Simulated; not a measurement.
All-electron atom: Ga+ in [Ar] 3d10 4s2 (the NIST ground configuration). Calculated with a radial shooting solver on a logarithmic mesh with Libxc functionals: Dirac Kohn-Sham, exchange-only PBE, spin-unpolarised, spherical densities, finite nucleus; Fermi nuclear charge, rms radius 3.9973 fm.

Radial electron density D(r) = 4 pi r^2 rho(r):

```
   r/bohr * D(r) (the largest magnitude, 42.8, reaches the edge; | marks zero)
 0.004138 |    *
 0.005432 |       *
 0.007073 |           *
 0.009284 |                *
  0.01209 |                       *
  0.01587 |                                *
  0.02066 |                                        *
  0.02712 |                                              *
  0.03531 |                                                *
  0.04635 |                                             *
  0.06036 |                                        *
  0.07922 |                                       *
   0.1032 |                                             *
   0.1354 |                                                      *
   0.1763 |                                                     *
   0.2314 |                                        *
   0.3013 |                            *
   0.3955 |                            *
    0.515 |                                 *
    0.676 |                             *
   0.8803 |                  *
    1.155 |        *
    1.505 |   *
    1.975 | *
    2.572 |*
    3.375 *
    4.395 *
    5.769 *
    7.512 *
```

D(r) has 3 maxima, at r = 0.0339, 0.154, 0.545 bohr, and minima at 0.0725, 0.342 bohr, inside which lie 2.11, 10.95 electrons.

Time and hardware: the calculation behind this took 0.2 s on one thread (processor not recorded).
